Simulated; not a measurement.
Reactions of `C[SiH2][SiH](C)F`.

Calculated with an electronic-structure code (gas phase, PBE0-D4/def2-TZVP geometries, no zero-point term in ΔE). CCSD(T)/CBS is the MP2 limit (def2-TZVPP, def2-QZVPP) plus CCSD(T) − MP2 in def2-TZVPP, frozen cores. This one scheme is used for every species. DFT in def2-TZVPP. Triplets are unrestricted, without spin–orbit coupling. For Ge, Mg, Se outer-core shells are correlated without core-valence functions, which leaves a few kJ/mol of doubt a bond. Scalar relativity is left out up to krypton. Each species was taken in one conformer, which may not be the lowest.

```
                                                                           reaction  PBE0-D4 (kcal/mol)  B2PLYP (kcal/mol)  HF/CBS(def2) (kcal/mol)
                    `C[SiH2][SiH](C)F` + `N[SiH3]` → `C[SiH](F)N[SiH3]` + `C[SiH3]`               -19.2              -22.6                    -25.6
        `C[SiH2][SiH](C)F` + `CC(=O)CC(C)=O` → `C[SiH](F)[SiH3]` + `CCC(=O)CC(C)=O`                 8.9                8.8                      7.9
                         `C[SiH2][SiH](C)F` → `C[SiH](F)[SiH3]` + `[CH2]` (triplet)               113.0              110.9                     77.2
 `C[SiH2][SiH](C)F` + `[SiH3][O][Mg][SH]` → `C[S][Mg][O][SiH3]` + `C[SiH](F)[SiH3]`                16.9               16.6                     16.3
                          `C[SiH2][SiH](C)F` + `BC#N` → `C[SiH](F)C#N` + `B[SiH2]C`                 7.0                5.3                      3.4
            `C[SiH2][SiH](C)F` + `[OH][Zn][SH]` → `C[S][Zn][OH]` + `C[SiH2][SiH2]F`                18.1               17.6                     17.3
        `C[SiH2][SiH](C)F` + `O=C[Se][GeH3]` → `C[SiH2][Se]C=O` + `C[SiH](F)[GeH3]`                -3.6               -3.7                     -2.4
   `C[SiH2][SiH](C)F` + `C[NH][Al]([F])[F]` → `CN[SiH](C)F` + `C[SiH2][Al]([F])[F]`                -1.1               -0.4                     -0.7
                    `C[SiH2][SiH](C)F` + `BCB(O)F` → `C[SiH2][SiH](O)F` + `BCB(C)F`                 7.3                6.0                      5.3
`C[SiH2][SiH](C)F` + `FC(Cl)C(F)(F)F` → `C[Si@H](F)[C@@H](F)Cl` + `C[SiH2]C(F)(F)F`                -0.2               -3.4                     -1.3
```

(1) Give the CCSD(T)/CBS values in the same order. (Best estimate.)

Largest T1 diagnostic: 0.016, for `[OH][Zn][SH]`.

Answers

(1) Computed: -22.5, 8.6, 113.4, 17.0, 4.7, 18.1, -4.4, -0.7, 6.0, -2.7 kcal/mol.

Wall-clock times of runs on species here (3 to 18 atoms): PBE0-D4/def2-TZVPP single point (28 runs), 0.5 to 7.5 s each on 2 to 8 threads, plus one NVIDIA H100 GPU for one of the runs; MP2/def2-QZVPP single point (21 runs), 13 to 47 s each on 2 to 8 threads, plus one NVIDIA H100 GPU for 2 of the runs; PBE0-D4/def2-TZVP relaxation (28 runs), 2.4 to 57 s each on 2 to 8 threads, plus one NVIDIA H100 GPU for 2 of the runs; CCSD(T)/def2-TZVPP single point (26 runs), 1 s to 9.1 min each on 2 to 8 threads, plus one NVIDIA H100 GPU for 3 of the runs. They ran on various AMD EPYC, Arm Neoverse and Intel Xeon processors (where recorded). Some hosts and some GPUs were shared with other jobs. The program was a development build.
